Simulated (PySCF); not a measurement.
Compound: C4H7ClSi.
SMILES with atom numbers: `[SiH3:1][C@@H:2]1[CH:3]=[C:4]([Cl:5])[CH2:6]1` (hydrogens: H7, H8, H9 on Si1; H10 on C2; H11 on C3; H12, H13 on C6)

The same species was optimised twice, with GFN2-xTB and with PBE0-D3(BJ)/def2-SVP (PySCF), and the same property calculations (PySCF, gas phase) were run on both structures.

```
   coordinate  GFN2-xTB  PBE0-D3(BJ)/def2-SVP  change
    C2–C6 (Å)     1.555                 1.568  +0.013
   Si1–C2 (Å)     1.903                 1.891  -0.012
    C3=C4 (Å)     1.330                 1.341  +0.011
    C2–C3 (Å)     1.507                 1.516  +0.009
    C4–C6 (Å)     1.498                 1.499  +0.001
   C4–Cl5 (Å)     1.712                 1.711  -0.001
Si1–C2–C3 (°)     115.4                 116.2    +0.8
C3–C4–Cl5 (°)     134.6                 133.9    -0.7
 C3–C4–C6 (°)      95.6                  96.0    +0.4
 C2–C3–C4 (°)      93.0                  92.6    -0.4
Si1–C2–C6 (°)     115.8                 115.4    -0.4
Cl5–C4–C6 (°)     129.8                 130.0    +0.2
 C2–C6–C4 (°)      84.9                  84.8    -0.1
 C3–C2–C6 (°)      86.5                  86.5     0.0
```

Rotational constants: A = 7253, B = 1027, C = 1005 MHz (GFN2-xTB) against A = 7202, B = 1024, C = 1001 MHz (PBE0-D3(BJ)/def2-SVP).

On the GFN2-xTB structure: HOMO (eV) -7.02 [PBE0/pcSseg-1]; LUMO (eV) 0.03 [PBE0/pcSseg-1]; dipole (D) 1.49 [PBE0/pcSseg-1]; GIAO shielding of Si1 (ppm) 415.8 [PBE0/pcSseg-1]; GIAO shielding of C2 (ppm) 162.9 [PBE0/pcSseg-1]; GIAO shielding of C3 (ppm) 44.1 [PBE0/pcSseg-1]; GIAO shielding of C4 (ppm) 46.8 [PBE0/pcSseg-1]; GIAO shielding of Cl5 (ppm) 704.2 [PBE0/pcSseg-1]; GIAO shielding of C6 (ppm) 143.7 [PBE0/pcSseg-1].

What do these properties become on the PBE0-D3(BJ)/def2-SVP structure?

| property | level | on GFN2-xTB | on PBE0-D3(BJ)/def2-SVP | change |
| --- | --- | --- | --- | --- |
| HOMO (eV) | PBE0/pcSseg-1 | -7.02 | -7.05 | -0.03 |
| LUMO (eV) | PBE0/pcSseg-1 | 0.03 | -0.09 | -0.12 |
| dipole (D) | PBE0/pcSseg-1 | 1.49 | 1.38 | -0.11 |
| energy, GFN2-xTB geometry as zero (kcal/mol) | PBE0/pcSseg-1 | 0.0 | -0.9 | -0.9 |
| GIAO shielding of Si1 (ppm) | PBE0/pcSseg-1 | 415.8 | 412.4 | -3.4 |
| GIAO shielding of C2 (ppm) | PBE0/pcSseg-1 | 162.9 | 160.7 | -2.2 |
| GIAO shielding of C3 (ppm) | PBE0/pcSseg-1 | 44.1 | 42.3 | -1.8 |
| GIAO shielding of C4 (ppm) | PBE0/pcSseg-1 | 46.8 | 44.2 | -2.6 |
| GIAO shielding of Cl5 (ppm) | PBE0/pcSseg-1 | 704.2 | 698.1 | -6.1 |
| GIAO shielding of C6 (ppm) | PBE0/pcSseg-1 | 143.7 | 141.4 | -2.3 |

The heavy atoms differ by 0.009 Å rms after alignment. Among bonds between heavy atoms Si1–C2 and C2–C6 change most and about equally (-0.012 to +0.013 Å). Changes are differences of the printed values. Neither structure is proved a minimum here.

Wall time of the runs with 13 atoms in the input: PBE0/pcSseg-1 NMR shielding (2 runs), 20 to 30 s each; PBE0-D3(BJ)/def2-SVP geometry optimisation, 78 s. They ran on one thread of Arm Neoverse N1. The times give a sense of scale, and aren't a controlled comparison. The hosts were shared with other jobs, which can slow a run.
